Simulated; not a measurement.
Reactions of C₄H₈BF, SMILES `C=CCB(C)F`.

Isolated molecules relaxed with PBE0-D4/def2-TZVP; ΔE leaves out vibrations. CCSD(T)/CBS is the MP2 limit (def2-TZVPP, def2-QZVPP) plus CCSD(T) − MP2 in def2-TZVPP, frozen cores. This one scheme is used for every species, atoms too. For atomizations the MP2-based limit and the directly extrapolated one differ by several kJ/mol either way, and by 10 to 25 for some Ge, Se and Sn compounds, so smaller differences from it don't rank the levels. Functionals use def2-TZVPP. B3LYP here is the variant with VWN-RPA as its local correlation; programs differ in this. No spin–orbit coupling; open shells (•) take unrestricted orbitals. Spin–orbit coupling would lower the free atoms: a little for B, C, F. Bonds to Se are less sure, by a few kJ/mol each and by 10 to 20 or more in all where they break to atoms, as the def2 sets lack core-valence functions. Scalar relativity is left out up to krypton. Each species was taken in one conformer, which may not be the lowest.

```
                                                         reaction  HF/CBS(def2) (kJ/mol)  B3LYP-D4 (kJ/mol)  CCSD(T)/CBS(def2) (kJ/mol)
                              `C=CCB(C)F` → B• + 4 C• + F• + 8 H•                   4492               5874                        5849
                      `C=CCB(C)F` + H₂Se → `CB(F)[SeH]` + propene                    -61                -63                         -65
                                      `C=CCB(C)F` → `BC/C=C(/C)F`                    273                248                         252
                     `C=CCB(C)F` + `BNC` → `BN(C)B(C)F` + propene                    -91                -83                         -86
                  `C=CCB(C)F` + `C1=CN1` → `C=CN1C=C1` + `CB(C)F`                      2                 -3                           2
`C=CCB(C)F` + `C=C[SiH2][AlH2]` → `CB(F)[SiH2][AlH2]` + `C=CCC=C`                     54                 47                          48
                            `C=CCB(C)F` + H–F → `C=CCB(F)F` + CH₄                   -176               -158                        -149
             `C=CCB(C)F` + acetic acid → `CB(F)OC(C)=O` + propene                   -122               -109                        -106
                              `C=CCB(C)F` + H₂O → `C=CCO` + `CBF`                     74                 88                          97
                        `C=CCB(C)F` + HCl → `CB(F)CCl` + ethylene                     31                 36                          39
```

Largest T1 diagnostic: 0.015, for `CC(=O)O`.

Wall-clock times of runs on species here (2 to 14 atoms): PBE0-D4/def2-TZVPP single point (24 runs), 0.15 to 4.3 s each on 2 to 4 threads, plus one NVIDIA H100 GPU for one of the runs; CCSD(T)/def2-QZVPP single point (7 runs), 0.75 to 14 s each on 2 threads, plus one NVIDIA H100 GPU for 2 of the runs; PBE0-D4/def2-TZVP relaxation (24 runs), 0.65 s to 2.1 min each on 2 to 4 threads, plus one NVIDIA H100 GPU for one of the runs; PBE0-D4/def2-TZVP vibrational analysis (20 runs), 0.8 s to 4.3 min each on 2 to 4 threads. They ran on various AMD EPYC, Arm Neoverse and Intel Xeon processors (where recorded). Some hosts and some GPUs were shared with other jobs. The program was a development build.
